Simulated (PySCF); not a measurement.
C3H2F2O2, SMILES FC1(OC(O1)=C)F. Atoms are numbered in the order given.

```xyz
9

C      0.0000     0.0000     2.4903
C      0.0000     0.0000     1.1678
O     -1.0178     0.0000     0.2263
C      0.0000     0.0000    -0.7333
F      0.0000    -1.0728    -1.5127
F      0.0000     1.0728    -1.5127
O      1.0178     0.0000     0.2263
H     -0.9458     0.0000     3.0291
H      0.9458     0.0000     3.0291
```

Coordinates come from a TPSSh-D3(BJ)/def2-SVP optimisation. This is a generated structure with no PubChem entry under its InChIKey; it may be hypothetical.

Level of theory: PBE/pcSseg-1 (PySCF).

GIAO shieldings, no solvent; atoms alike by connectivity are averaged. δ = σ(ref) − σ: ¹³C against TMS (σ = 182.0 ppm); ¹⁷O against H2O (σ = 334.3 ppm); ¹⁹F against CFCl3 (σ = 133.6 ppm); ¹H against TMS (σ = 31.49 ppm), references at their B3LYP-D3(BJ)/def2-TZVP geometries, non-relativistic.

Task: Estimate the chemical shifts. (An estimate is asked for; the answer gives what the named calculation found.)

Result: 
```json
[
 {"nucleus": "¹³C", "atoms": "C2", "count": "1", "δ (ppm)": "166.0"},
 {"nucleus": "¹³C", "atoms": "C4", "count": "1", "δ (ppm)": "136.5"},
 {"nucleus": "¹³C", "atoms": "C1", "count": "1", "δ (ppm)": "63.5"},
 {"nucleus": "¹⁷O", "atoms": "O3, O7", "count": "2", "δ (ppm)": "234.9"},
 {"nucleus": "¹⁹F", "atoms": "F5, F6", "count": "2", "δ (ppm)": "-94.9"},
 {"nucleus": "¹H", "atoms": "H8, H9", "count": "2", "δ (ppm)": "4.23"}
]
```
